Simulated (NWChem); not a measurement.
```csv
,SMILES,formula,geometry optimised at
A,[O]=[Mo]([OH])([F])([F])[F],MoHO2F3,PBE-D3(BJ)/def2-SVP
B,[Ge]=[O],"GeO, singlet",PBE0/def2-SVP
C,[F][Ge]([F])([F])[GeH3],Ge2H3F3,PBE0/def2-SVP
D,C[NH][Al]([F])[F],CH4AlF2N,PBE-D3(BJ)/def2-SVP
```

Task: Rank by dipole moment, lowest first, as NWChem gives it at PBE0/def2-SVP; def2 core potentials past Kr. Flexible species stand in one conformer each, which need not be the lowest.

Result: A (1.03 D), D (2.61 D), B (3.04 D), C (4.03 D)
